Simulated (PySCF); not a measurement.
# Which determinant of AtO lies lowest?

Unrestricted PBE0; basis At cc-pVDZ-PP with ECP60, O cc-pVDZ; scalar-relativistic core potentials; PySCF 2.14. Outer shells of the fragments: At 5d10 6s2 6p5; O 2s2 2p4.

Followed along the bond (rough minima from three points):

```csv
2Ms+1,unpaired,⟨S²⟩ at the start,R at minimum (Å),Te (eV)
2,π ↑,0.76,2.05,0.00
4,"σ ↑, π ↑↑",3.76,none in the scan,≤ 1.27
```

Solutions found at the starting distance of 2.025 Å, counted from the lowest of them; the search is not exhaustive and high or unbound solutions are not listed, so other states can lie among these:

```csv
2Ms+1,unpaired,term,E (eV),⟨S²⟩,⟨Lz²⟩,μ (D)
2,π ↑,²Π,0.00,0.76,1.00,-2.69
4,"σ ↑, π ↑↑",⁴Σ⁻,1.70,3.76,0.00,-1.39
2,"σ ↓, π ↑↑",mixed,2.30,1.76,0.00,-1.44
2,"σ ↑, π ↑↓",mixed,2.38,1.76,2.01,-1.66
2,σ ↑,mixed,3.10,1.37,2.00,-2.00
4,"σ ↑, π ↑↑",mixed,3.64,3.76,2.01,-1.99
```

A term symbol is given only where ⟨S²⟩ and ⟨Lz²⟩ are close to those of a pure state; real π, δ and φ orbitals otherwise mix terms. A positive dipole means At(−)O(+).

These are scalar-relativistic numbers at best; spin–orbit coupling would shift them, the dissociation energy most. Counting both spins, an empty level lies below a filled one in some of these solutions, because spin and occupation are held.

The PySCF run behind this (2 atoms in its input) took 7.8 s on one thread (processor not recorded).
